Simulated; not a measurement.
Consider the ligand exchange at the Si–O bond: `[SiH3]O[CH2][SnH3]` + `[BH2][AlH][OH]` → `[BH2][AlH][O][SiH3]` + `O[CH2][SnH3]`.

Isolated molecules relaxed with PBE0-D4/def2-TZVP; ΔE leaves out vibrations. CCSD(T)/CBS adds triple-zeta CCSD(T) − MP2 to the extrapolated MP2 energy (def2 sets, frozen cores). def2 core potentials past Kr. For Sn outer-core shells are correlated without core-valence functions, which leaves a few kJ/mol of doubt a bond. Each species was taken in one conformer, which may not be the lowest.

| species | CCSD(T)/CBS(def2) energy (Eh) |
| --- | --- |
| `[SiH3]O[CH2][SnH3]` | -621.12734 |
| `[BH2][AlH][OH]` | -344.39123 |
| `[BH2][AlH][O][SiH3]` | -634.71196 |
| `O[CH2][SnH3]` | -330.81397 |

**Question.** Work out ΔE.

**Answer.** ΔE = (-634.71196) + (-330.81397) − (-621.12734) − (-344.39123) = -0.00736 Eh = -4.6 kcal/mol.

Largest T1 diagnostic among the species: 0.013.

The D4 term adds +1.0 kcal/mol with B3LYP and +0.6 kcal/mol with PBE0; it sums over pairs of atoms, weighted by their polarisabilities, and B3LYP, whose exchange is more repulsive, gets the larger term. Leaving LDA and LC-ωPBE aside and taking each functional with its dispersion term where it has one, the values, not all of them listed here, spread over 1.5 kcal/mol, from r2SCAN0-D4 to revPBE-D4. LDA lies +0.9 kcal/mol from PBE without D4. In def2-TZVPP, CCSD(T) changes the Hartree–Fock value by +2.5 kcal/mol (the triples alone add +0.4 kcal/mol) and MP2 changes it by +2.9 kcal/mol.

B3LYP here is the variant with VWN-RPA as its local correlation; programs differ in this.

Wall times of runs on species here (7 to 12 atoms): revPBE-D4/def2-TZVPP single point (4 runs), 1.4 to 2.5 s each; LC-wPBE/def2-TZVPP single point (4 runs), 1.8 to 3 s each; PBE0-D4/def2-TZVP relaxation (4 runs), 9 to 53 s each; PBE0-D4/def2-TZVP vibrational analysis (4 runs), 46 s to 2.2 min each. They ran on 2 to 4 threads of various Arm Neoverse and Intel Xeon processors. The hosts were shared, so the times are rough. The program was a development build.
